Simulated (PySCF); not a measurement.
**Electron correlation in Cs- (caesium, charge -1)**

[Xe] 6s2, closed-shell 1S. Calculation: PySCF 2.14, in dyall-av2z (26s20p12d, 146 functions); the non-relativistic Hamiltonian (point nucleus). Frozen: [Xe]; 2 electrons correlated; the 66 highest virtual orbitals of each spin left out.

With two correlated electrons CCSD is exact within the correlated space (frozen core and kept virtual orbitals).

```csv
level,correlation energy (mhartree)
CCSD,-18.87
```

Diagnostics: T1 = 0.064, D1 = 0.0911, largest double amplitude 0.166.

A non-relativistic calculation at this Z misses sizeable relativistic shifts. T1 exceeds 0.03, a sign that the reference determinant is poor. A double-excitation amplitude exceeds 0.15, a sign of near-degeneracy.

Cost of the coupled-cluster step: roughly 7 core-seconds, for 2 correlated electrons.

Iterations:

```
CC2 = 0
CCSD nocc = 1, nmo = 53
frozen orbitals [0, 1, 2, 3, 4, 5, 6, 7, 8, 9, 10, 11, 12, 13, 14, 15, 16, 17, 18, 19, 20, 21, 22, 23, 24, 25, 26, 80, 81, 82, 83, 84, 85, 86, 87, 88, 89, 90, 91, 92, 93, 94, 95, 96, 97, 98, 99, 100, 101, 102, 103, 104, 105, 106, 107, 108, 109, 110, 111, 112, 113, 114, 115, 116, 117, 118, 119, 120, 121, 122, 123, 124, 125, 126, 127, 128, 129, 130, 131, 132, 133, 134, 135, 136, 137, 138, 139, 140, 141, 142, 143, 144, 145]
max_cycle = 100
direct = 0
conv_tol = 1e-08
conv_tol_normt = 1e-06
diis_space = 8
diis_start_cycle = 0
Init t2, MP2 energy = -7553.93606366574  E_corr(MP2) -0.00976252372380491
Init E_corr(CCSD) = -0.00976252377282122
cycle = 1  E_corr(CCSD) = -0.0140145030951318  dE = -0.00425197932  norm(t1,t2) = 0.0939729
cycle = 2  E_corr(CCSD) = -0.0162520122375989  dE = -0.00223750914  norm(t1,t2) = 0.0519089
cycle = 3  E_corr(CCSD) = -0.018759470179804  dE = -0.00250745794  norm(t1,t2) = 0.0302404
cycle = 4  E_corr(CCSD) = -0.0187707705930938  dE = -1.13004133e-05  norm(t1,t2) = 0.00693593
cycle = 5  E_corr(CCSD) = -0.0188921499935731  dE = -0.0001213794  norm(t1,t2) = 0.00314009
cycle = 6  E_corr(CCSD) = -0.0188814153309798  dE = 1.07346626e-05  norm(t1,t2) = 0.00130953
cycle = 7  E_corr(CCSD) = -0.0188521021198721  dE = 2.93132111e-05  norm(t1,t2) = 0.000363856
cycle = 8  E_corr(CCSD) = -0.018866762391829  dE = -1.4660272e-05  norm(t1,t2) = 0.000236684
cycle = 9  E_corr(CCSD) = -0.0188687381491572  dE = -1.97575733e-06  norm(t1,t2) = 5.37159e-05
cycle = 10  E_corr(CCSD) = -0.0188681095929759  dE = 6.28556181e-07  norm(t1,t2) = 1.3748e-05
cycle = 11  E_corr(CCSD) = -0.0188680459980818  dE = 6.35948942e-08  norm(t1,t2) = 4.09291e-06
cycle = 12  E_corr(CCSD) = -0.0188680602238431  dE = -1.42257614e-08  norm(t1,t2) = 1.23365e-06
cycle = 13  E_corr(CCSD) = -0.0188680599799132  dE = 2.43929953e-10  norm(t1,t2) = 2.34421e-07
CCSD converged
E(CCSD) = -7553.945169202  E_corr = -0.01886805997991319
```
